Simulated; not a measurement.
Species: Pb4+. Configuration: [Xe] 4f14 5d10. All-electron calculation, Dirac Kohn-Sham, LDA (Slater exchange, VWN5 correlation), spin-unpolarised, spherical densities, finite nucleus; Fermi nuclear charge, rms radius 5.5012 fm. Program: a radial shooting solver on a logarithmic mesh with Libxc functionals.

Unscreened Slater integrals over Kohn-Sham orbitals (eV). Large and small components are both included. Empty in this configuration: 6s1/2.

| integral | value |
|---|---|
| F0(5d5/2,5d5/2) | 19.202 |
| F2(5d5/2,5d5/2) | 10.087 |
| F4(5d5/2,5d5/2) | 6.7490 |
| F0(5d5/2,5d3/2) | 19.499 |
| F2(5d5/2,5d3/2) | 10.231 |
| G2(5d5/2,5d3/2) | 10.215 |
| G4(5d5/2,5d3/2) | 6.8373 |
| F0(5d5/2,5p3/2) | 21.303 |
| F2(5d5/2,5p3/2) | 10.850 |
| G1(5d5/2,5p3/2) | 13.350 |
| G3(5d5/2,5p3/2) | 8.3106 |
| F0(5d5/2,5p1/2) | 21.965 |
| G3(5d5/2,5p1/2) | 7.6176 |
| F0(5d5/2,6s1/2) | 14.121 |
| G2(5d5/2,6s1/2) | 3.2477 |
| F0(5d3/2,5d3/2) | 19.813 |
| F2(5d3/2,5d3/2) | 10.403 |
| F0(5d3/2,5p3/2) | 21.732 |
| F2(5d3/2,5p3/2) | 11.195 |
| G1(5d3/2,5p3/2) | 13.971 |
| G3(5d3/2,5p3/2) | 8.7001 |
| F0(5d3/2,5p1/2) | 22.449 |
| G1(5d3/2,5p1/2) | 13.020 |
| F0(5d3/2,6s1/2) | 14.214 |
| G2(5d3/2,6s1/2) | 2.9876 |
| F0(5p3/2,5p3/2) | 24.433 |
| F2(5p3/2,5p3/2) | 13.164 |
| F0(5p3/2,5p1/2) | 25.534 |
| G2(5p3/2,5p1/2) | 13.311 |
| F0(5p3/2,6s1/2) | 14.745 |
| G1(5p3/2,6s1/2) | 1.3883 |
| F0(5p1/2,5p1/2) | 26.866 |
| F0(5p1/2,6s1/2) | 14.936 |
| G1(5p1/2,6s1/2) | 1.0872 |
| F0(6s1/2,6s1/2) | 12.162 |

Timing: the run behind this needed 0.17 s on one thread of Arm Neoverse V2. The host was shared with other jobs.
